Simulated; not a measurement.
Two members of one family ((CaSe)n), computed with an electronic-structure code in the gas phase. Binding counts from free atoms in the multiplicity of their measured ground term, without zero-point energy. The structures are stationary points that may keep the symmetry of their start.

First: Ca3Se3 (singlet, charge 0, PBE0-D4/def2-SVP geometry).

```
atom   x (Å)   y (Å)   z (Å)
 Ca1   0.100   1.065   0.662
 Ca2   0.541   0.298  -2.789
 Ca3  -0.826  -2.258   1.538
 Se4  -0.325  -0.224   3.054
 Se5  -0.598  -1.339  -0.981
 Se6   1.108   2.458  -1.484
```

| level | HOMO (eV) | LUMO (eV) | gap (eV) | binding per atom (eV) |
| --- | --- | --- | --- | --- |
| PBE-D4/def2-SVP | -4.24 | -2.35 | 1.88 | 3.13 |
| PBE-D4/def2-TZVPD | -4.41 | -2.45 | 1.96 | 3.09 |
| PBE0-D4/def2-SVP | -5.15 | -1.83 | 3.32 | 3.06 |

Second: Ca4Se4 (singlet, charge 0, PBE0-D4/def2-SVP geometry).

```xyz
8

Ca   -0.592   -2.136   -0.042
Ca    0.805    0.582   -1.982
Ca   -1.769    1.249    0.475
Ca    1.557    0.305    1.549
Se   -1.816   -0.355   -1.806
Se   -0.937   -0.679    2.311
Se    0.691    2.491    0.049
Se    2.062   -1.456   -0.555
```

**Question.** Estimate the same table for the second.

**Answer.** 
```csv
level,HOMO (eV),LUMO (eV),gap (eV),binding per atom (eV)
PBE-D4/def2-SVP,-4.82,-1.83,2.99,3.59
PBE-D4/def2-TZVPD,-4.93,-1.90,3.03,3.53
PBE0-D4/def2-SVP,-5.80,-1.31,4.49,3.53
```

Cost: 12 timed runs behind this (inputs of 6 to 8 atoms) took 2.9 to 82 s of wall time each (median 8.5 s), on 2 to 4 threads of various AMD EPYC and Arm Neoverse processors, plus one NVIDIA H100 GPU for one of the runs. The hosts and some GPUs were shared with other jobs. The program was a development build.
